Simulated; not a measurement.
The gradient vanishes at this geometry of SnCl4 (point group Td).

```xyz
5

Cl    -1.7953    -0.8480    -1.1888
Sn    -0.0001    -0.0001    -0.0001
Cl    -0.2992     2.2701     0.3343
Cl     1.9512    -0.3534    -1.1928
Cl     0.1433    -1.0688     2.0474
```
Charge 0, spin multiplicity 1.

Q: A frequency calculation with B3LYP (VWN5)/def2-TZVP with def2 ECPs, unrestricted follows. What does it show?

A: Minimum. Vibrational wavenumbers (cm⁻¹): 93, 93, 122, 122, 122, 347 (the lowest ones). No other multiplicity that converged ends lower. At this point <S²> = 0.00. Spin–orbit coupling is left out, which matters for heavy atoms.
